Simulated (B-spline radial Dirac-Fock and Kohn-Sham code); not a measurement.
# Run log: Fm²⁺

ΔSCF core binding energies without Breit or QED terms, calculated with a B-spline atomic structure program. Keys: rel is the Hamiltonian (dirac, or spin-free x2c and nr, where L3 and M5 stand for the whole 2p and 3d shells), method is hf or an exchange,correlation pair (spin-unpolarised, also for the hole states), nuc the nuclear model, radius_factor scales its radius, rmax is the box in bohr, h the logarithmic mesh step, order the B-spline order, points the quadrature points per cell, c_factor scales the speed of light, and damp, ndamp, maxit and tol steer the iteration. The run stops when the commutator error falls below 10·tol·max(1, Z/10), or the numerical noise floor, and the energy has settled to about 1e-8 Ha; the virial ratio is −V/T.

Input (task.json):

```json
{"items": [{"Z": 100, "q": 2, "cfg": [[1, 0, 2], [2, 0, 2], [2, 1, 6], [3, 0, 2], [3, 1, 6], [3, 2, 10], [4, 0, 2], [4, 1, 6], [4, 2, 10], [4, 3, 14], [5, 0, 2], [5, 1, 6], [5, 2, 10], [5, 3, 12], [6, 0, 2], [6, 1, 6]], "A": 257, "rrms": 5.8852, "do": "settings", "holes": ["K", "L3", "M5"],
  "settings": [{"rel": "dirac", "method": "hf", "nuc": "gauss", "radius_factor": 1.0, "rmax": 45.0, "h": 0.3, "order": 8, "points": 10, "c_factor": 1.0, "maxit": 60, "damp": 0.5, "ndamp": 3, "tol": 1e-08}]}]}
```

Command: `python xray2_run.py task.json out`

Ground-state iterations:

```
iter   energy (Ha)        error
   1   -34858.30674163  5.03e+00
   2   -34862.21879388  3.01e-01
   3   -34863.41691162  1.22e-01
   4   -34863.47008890  4.83e-02
   5   -34863.47756742  1.35e-02
   6   -34863.47840343  1.62e-03
   7   -34863.47843380  3.26e-04
   8   -34863.47843605  3.51e-04
   9   -34863.47843804  7.32e-06
  10   -34863.47843805  2.73e-06
  11   -34863.47843805  4.46e-07
```

The ground state converged in 11 iterations, with total energy -34863.47844 Ha, virial ratio 1.77754 and highest orbital energy -25.87 eV. ΔSCF binding energies: K (1s) 142934.9 eV, L3 (2p3/2) 20963.3 eV, M5 (3d5/2) 4521.7 eV.
